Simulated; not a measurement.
No0.25+, 101.75 electrons, occupied as [Rn] 5f12.25 6d1.5 7s2 (fractional occupations, a model configuration).

Method: scalar-relativistic Kohn-Sham, PBE, spin-unpolarised, spherical densities, finite nucleus; Fermi nuclear charge, rms radius 5.9 fm (estimated from 0.836 A^(1/3) + 0.57 fm); computed with a radial shooting solver on a logarithmic mesh with Libxc functionals.

Energy parts (eV):
part                       energy
total                  -994332.19
kinetic                1228765.42
electron-nucleus      -2571237.71
Hartree                 363673.96
exchange-correlation    -15533.85

Orbitals (lengths in bohr, moments of r in powers of bohr; r(max) is where P^2 peaks):
orbital	occ.	eigenvalue (eV)	r(max)	<1/r>
1s	2	-149950.3	0.006633	149.8
2s	2	-29225.28	0.04084	35.39
2p	6	-23268.83	0.03612	27.63
3s	2	-7620.409	0.1166	12.89
3p	6	-6004.480	0.1221	10.75
3d	10	-4820.821	0.1004	9.832
4s	2	-2059.333	0.2584	5.651
4p	6	-1533.846	0.2815	4.814
4d	10	-1082.684	0.2839	4.337
4f	14	-632.3940	0.2421	3.997
5s	2	-484.9924	0.5236	2.629
5p	6	-315.3035	0.5882	2.220
5d	10	-159.0386	0.6536	1.871
5f	12.25	-16.5739	0.7765	1.334
6s	2	-73.2303	1.088	1.124
6p	6	-33.3326	1.325	0.8596
6d	1.5	-3.7060	1.994	0.4695
7s	2	-6.9387	2.845	0.3747

The highest occupied level is 6d at -3.706 eV. Summed over all electrons, <r^2> = 85.17 bohr^2, which gives a Langevin (diamagnetic) susceptibility term of -67.5 x 10^-6 cm^3/mol. The density falls to 0.001 e/bohr^3 at r = 4.92 bohr.

Time and hardware: the calculation behind this needed 0.26 s of wall time on one thread (processor not recorded).
